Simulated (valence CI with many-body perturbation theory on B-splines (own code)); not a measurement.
# Th⁸⁵⁺: what the settings do

Computed by relativistic CI+MBPT: three valence electrons over a frozen Dirac-Fock core [He], radial functions for each j: 6 s, 6 p, 5 d, 3 f, 1 g, with the one-electron correlation potential Σ1, the two-electron term Σ2, the three-electron term Σ3, Breit, model QED; selected CI, second order for the rest, scaled by the run's own slope (own B-spline code, finite nucleus).

No measured spectrum was set against this ion. As an estimate, large intervals hold to a few tenths of a per cent, small ones and those within an open d or f shell to about a per cent.

The reference run has the lowest level (2s^2 2p1/2) J=1/2 and an ionisation energy of 29961.2 eV. Its largest variational space holds 3193 state functions.

Levels are named by their leading jj configuration (3d3/2^4 stands for four electrons in 3d with j = 3/2), which in mixed levels can hold well under half, so a name can repeat and another be missing. Letters in brackets count levels of one name in rising energy.

Changed runs:
A. correlating orbitals by l 3 3 3 2 1 → 4 4 3 0 0
B. Breit term on → off; highest l with Σ1, explicit Σ2 and valence Breit (higher l get mean screening factors) 3 → 1
C. orbitals per symmetry with explicit Σ2 and valence Breit (the others get mean screening factors) 5 → 1; averaging of valence orbitals over low configurations on → off
D. cutoff of virtual states (hartree) 16200 → 1290.67 (bad on purpose)

Excitation energies of the reference run in Ry, and shifts in cm⁻¹:

| Level | Reference | A | B | C | D |
| --- | --- | --- | --- | --- | --- |
| (2s 2p1/2^2) J=1/2 | 28.54 | +143 | -336767 | +2309 | +1779 |
| (2s^2 2p3/2) J=3/2 | 269.78 | -117 | +365557 | -761 | -4772 |
| (2s 2p1/2 2p3/2) J=3/2 [a] | 290.06 | -784 | +66897 | -597 | -3800 |
| (2s 2p1/2 2p3/2) J=5/2 | 293.24 | +193 | +236331 | -2333 | -4057 |
| (2s 2p1/2 2p3/2) J=1/2 | 300.66 | +524 | +58108 | +79 | -3611 |
| (2s 2p1/2 2p3/2) J=3/2 [b] | 300.67 | +1198 | +144127 | -381 | -3326 |
| (2p1/2^2 2p3/2) J=3/2 | 329.85 | +516 | -218776 | +3036 | -1389 |
| (2s 2p3/2^2) J=5/2 | 561.18 | -365 | +527009 | -1894 | -8194 |
| (2s 2p3/2^2) J=1/2 | 571.81 | +793 | +361120 | +1990 | -6728 |
| (2s 2p3/2^2) J=3/2 | 571.85 | +1090 | +460736 | -383 | -7395 |
| (2p1/2 2p3/2^2) J=3/2 | 594.66 | -83 | +162376 | +234 | -6710 |
| (2p1/2 2p3/2^2) J=5/2 | 596.20 | +967 | +316233 | -1162 | -6432 |
| Ionisation energy (eV) | 29961.2 | -0.17 | +67.6 | -0.33 | -1.1 |

Time and hardware: 5 timed runs behind this took 2.5 to 3.8 s of wall time each (median 3.1 s), on one thread of Arm Neoverse V2. The hosts were shared with other jobs, which can slow a run.
